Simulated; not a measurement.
Values are calculated unless marked as measured or tabulated.
Neutral iridium, 77 electrons, occupied as [Xe] 4f14 5d7 6s2.

Level of theory: scalar-relativistic Kohn-Sham, r2SCAN, spin-polarised, spherical densities, finite nucleus; open shells are filled with parallel spins first (spin-orbit coupling, left out, can overturn this in heavy ions); meta-GGA in the generalised Kohn-Sham scheme; Fermi nuclear charge, rms radius 5.4032 fm (a radial shooting solver on a logarithmic mesh with Libxc functionals).

Energy parts (hartree):
| part | energy |
|---|---|
| total | -17826.1453 |
| kinetic | 19811.1575 |
| electron-nucleus | -44228.4459 |
| Hartree | 6937.8022 |
| exchange-correlation | -346.6590 |

Orbitals (lengths in bohr, moments of r in powers of bohr; r(max) is where P^2 peaks; r(90%) holds 90 % of the orbital's charge):
| orbital | occ. | eigenvalue (hartree) | r(max) | <1/r> | <r> | r(90%) |
|---|---|---|---|---|---|---|
| 1s down | 1 | -2800.246 | 0.01082 | 92.15 | 0.01744 | 0.0318 |
| 1s up | 1 | -2800.246 | 0.01082 | 92.15 | 0.01744 | 0.0318 |
| 2s up | 1 | -490.8783 | 0.06228 | 21.61 | 0.07360 | 0.114 |
| 2s down | 1 | -490.8681 | 0.06228 | 21.61 | 0.07360 | 0.114 |
| 2p up | 3 | -426.4086 | 0.05138 | 19.36 | 0.06624 | 0.108 |
| 2p down | 3 | -426.4007 | 0.05138 | 19.36 | 0.06624 | 0.108 |
| 3s up | 1 | -115.2017 | 0.1755 | 8.018 | 0.1903 | 0.279 |
| 3s down | 1 | -115.2005 | 0.1755 | 8.018 | 0.1903 | 0.279 |
| 3p up | 3 | -96.26417 | 0.1744 | 7.346 | 0.1912 | 0.286 |
| 3p down | 3 | -96.26217 | 0.1744 | 7.346 | 0.1912 | 0.286 |
| 3d up | 5 | -75.36649 | 0.1422 | 6.916 | 0.1733 | 0.269 |
| 3d down | 5 | -75.36047 | 0.1423 | 6.916 | 0.1733 | 0.269 |
| 4s up | 1 | -24.80639 | 0.3972 | 3.415 | 0.4233 | 0.607 |
| 4s down | 1 | -24.79806 | 0.3973 | 3.414 | 0.4234 | 0.607 |
| 4p up | 3 | -18.56768 | 0.4173 | 3.095 | 0.4502 | 0.653 |
| 4p down | 3 | -18.56043 | 0.4173 | 3.094 | 0.4503 | 0.653 |
| 4d up | 5 | -10.86314 | 0.4263 | 2.765 | 0.4784 | 0.714 |
| 4d down | 5 | -10.85443 | 0.4263 | 2.765 | 0.4783 | 0.714 |
| 5s up | 1 | -3.70512 | 0.8930 | 1.366 | 0.9838 | 1.41 |
| 5s down | 1 | -3.64315 | 0.8903 | 1.376 | 0.9781 | 1.40 |
| 4f up | 7 | -2.31778 | 0.3962 | 2.313 | 0.5360 | 0.870 |
| 4f down | 7 | -2.30399 | 0.3962 | 2.318 | 0.5342 | 0.865 |
| 5p up | 3 | -2.10209 | 1.005 | 1.158 | 1.139 | 1.66 |
| 5p down | 3 | -2.02164 | 1.000 | 1.168 | 1.131 | 1.65 |
| 5d up | 5 | -0.30917 | 1.298 | 0.7810 | 1.689 | 2.65 |
| 6s up | 1 | -0.25896 | 2.358 | 0.4556 | 2.803 | 4.16 |
| 6s down | 1 | -0.22005 | 2.483 | 0.4208 | 3.000 | 4.49 |
| 5d down | 2 | -0.21951 | 1.289 | 0.7658 | 1.752 | 2.82 |

The highest occupied level is 5d down at -5.973 eV. The electron density at the nucleus is 1.947e+06 e/bohr^3 (large components only). Summed over all electrons, <r^2> = 64.86 bohr^2, which gives a Langevin (diamagnetic) susceptibility term of -51.4 x 10^-6 cm^3/mol.

Run time: the calculation behind this took 0.25 s (wall time) on one thread (processor not recorded).
